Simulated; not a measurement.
Li, 3 electrons, occupied as [He] 3s1 (not the ground configuration).

All-electron calculation, Dirac Kohn-Sham, BP86, spin-unpolarised, spherical densities, finite nucleus; Fermi nuclear charge, rms radius 2.444 fm. Program: a radial shooting solver on a logarithmic mesh with Libxc functionals.

Energy parts (hartree):
total: -7.36117
kinetic: 7.31622
electron-nucleus: -16.53887
Hartree: 3.60598
exchange-correlation: -1.74449

Orbitals (lengths in bohr, moments of r in powers of bohr; <r^-3> diverges for s and p1/2):
| orbital | occ. | eigenvalue (hartree) | <r> | <r^4> | <1/r> | <r^-3> |
|---|---|---|---|---|---|---|
| 1s1/2 | 2 | -2.09062 | 0.5780 | 0.5747 | 2.684 | - |
| 2s1/2 | 0 | -0.15772 | 3.511 | 462.2 | 0.4115 | - |
| 2p1/2 | 0 | -0.08778 | 4.635 | 1728 | 0.2991 | - |
| 2p3/2 | 0 | -0.08777 | 4.636 | 1728 | 0.2990 | 0.1044 |
| 3s1/2 | 1 | -0.05035 | 9.557 | 14870 | 0.1456 | - |

The highest occupied level is 3s1/2 at -1.370 eV. The configuration is held as typed, so some empty levels lie below it. Summed over all electrons, <r^2> = 103.5 bohr^2, which gives a Langevin (diamagnetic) susceptibility term of -82 x 10^-6 cm^3/mol. The density falls to 0.001 e/bohr^3 at r = 2.13 bohr.

Time and hardware: the calculation behind this took 0.08 s of wall time on one thread (processor not recorded).
